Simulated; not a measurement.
Consider the ligand exchange at a Ge–C bond: `C=[CH][Ge]([F])([F])[F]` + `CC(=O)O` → `CC(=O)[O][Ge]([F])([F])[F]` + `C=C`.

Calculated with an electronic-structure code (gas phase, PBE0-D4/def2-TZVP geometries, no zero-point term in ΔE). CCSD(T)/CBS is the MP2 limit (def2-TZVPP, def2-QZVPP) plus CCSD(T) − MP2 in def2-TZVPP, frozen cores. This one scheme is used for every species. Functionals use def2-TZVPP. HSE06 is defined as in plane-wave codes. For Ge outer-core shells are correlated without core-valence functions, which leaves a few kJ/mol of doubt a bond. Scalar relativity is left out up to krypton. One conformer a species, not always the lowest. Close contacts that the SMILES don't draw, and that count in the energies: Ge···O 2.15 Å in `CC(=O)[O][Ge]([F])([F])[F]`.

`C=[CH][Ge]([F])([F])[F]`:

Cartesian coordinates in Å:
```
C 1.282 -0.927 -0.120
C 0.521 0.029 -0.637
Ge -1.037 0.620 0.285
F -1.239 -0.233 1.758
F -2.494 0.409 -0.590
F -1.021 2.282 0.696
H 2.174 -1.274 -0.634
H 1.052 -1.400 0.829
H 0.762 0.494 -1.587
```

`CC(=O)O`:

Z-matrix (Å, degrees):
```
C
C 1 1.495
H 1 1.092 2 109.8
H 1 1.092 2 109.8 3 117.7
H 1 1.087 2 109.6 3 -121.2
O 2 1.200 1 126.0 3 121.1
O 2 1.346 1 111.6 3 -58.9
H 7 0.968 2 106.4 1 180.0
```

`CC(=O)[O][Ge]([F])([F])[F]`:

Cartesian coordinates in Å:
```
C -0.389 0.898 1.746
C 0.023 0.233 0.491
O 1.179 -0.078 0.188
O -0.888 -0.065 -0.397
Ge 0.280 -0.823 -1.622
F 1.295 0.227 -2.499
F 0.928 -2.354 -1.255
F -0.899 -1.222 -2.798
H -0.885 1.839 1.504
H 0.475 1.075 2.381
H -1.119 0.269 2.260
```

`C=C`:

```xyz
6

C    -0.092   -0.642    0.129
C     0.092    0.642   -0.129
H    -1.045   -1.129   -0.053
H     0.701   -1.262    0.533
H     1.045    1.129    0.053
H    -0.701    1.262   -0.533
```

Task: Is it downhill or uphill in electronic energy at CCSD(T)/CBS, and by how much? (An estimate is asked.)

Result: Computed: Downhill: ΔE = -17.8 kJ/mol.

Task: What do these levels give: PBE0-D4, BHLYP-D4, HSE06, CAM-B3LYP, SCS-MP2/def2-QZVPP, MP2/CBS(def2)? (Best estimate.)

Result: The calculation gave: PBE0-D4 -15.5, BHLYP-D4 -15.4, HSE06 -14.4, CAM-B3LYP -14.6, SCS-MP2/def2-QZVPP -19.9, MP2/CBS(def2) -16.8 kJ/mol.

Task: What do rigid-rotor, harmonic-oscillator terms from PBE0-D4/def2-TZVP frequencies (298.15 K, 1 bar) make of the CCSD(T)/CBS value? (Estimate.)

Result: The calculation gave: ΔZPE = -3.3 kJ/mol, ΔH = -20.0 kJ/mol, ΔS = -26 J/(mol·K), ΔG = -12.4 kJ/mol.

Largest T1 diagnostic among the species: 0.015.

From BLYP to BHLYP (50 % exact exchange), in def2-TZVPP and without D4, ΔE moves by −5.0 kJ/mol. Leaving LDA and LC-ωPBE aside and taking each functional with its dispersion term where it has one, the values, not all of them listed here, spread over 17.0 kJ/mol, from B97M-V to BLYP-D4. LDA lies −8.9 kJ/mol from PBE without D4.

Wall times of runs on species here (6 to 11 atoms): BLYP-D4/def2-TZVPP single point (4 runs), 0.5 to 8 s each on 2 to 4 threads, plus one NVIDIA H100 GPU for one of the runs; BHLYP-D4/def2-TZVPP single point (4 runs), 0.7 to 6 s each on 2 to 4 threads, plus one NVIDIA H100 GPU for one of the runs; B97M-V/def2-TZVPP single point (4 runs), 1.6 to 10 s each on 2 to 4 threads, plus one NVIDIA H100 GPU for one of the runs; CCSD(T)/def2-QZVPP single point, 7 s on one NVIDIA H100 GPU, with 2 threads; CCSD(T)/def2-TZVPP single point (4 runs), 2.7 s to 3 min each on 2 to 4 threads, plus one NVIDIA H100 GPU for one of the runs; PBE0-D4/def2-TZVP vibrational analysis (4 runs), 12 s to 2.4 min each on 2 to 4 threads, plus one NVIDIA H100 GPU for one of the runs. They ran on AMD EPYC 7R13 or Intel Xeon Platinum 8488C (where recorded). Some hosts and some GPUs were shared, so the times are rough. The program was a development build.
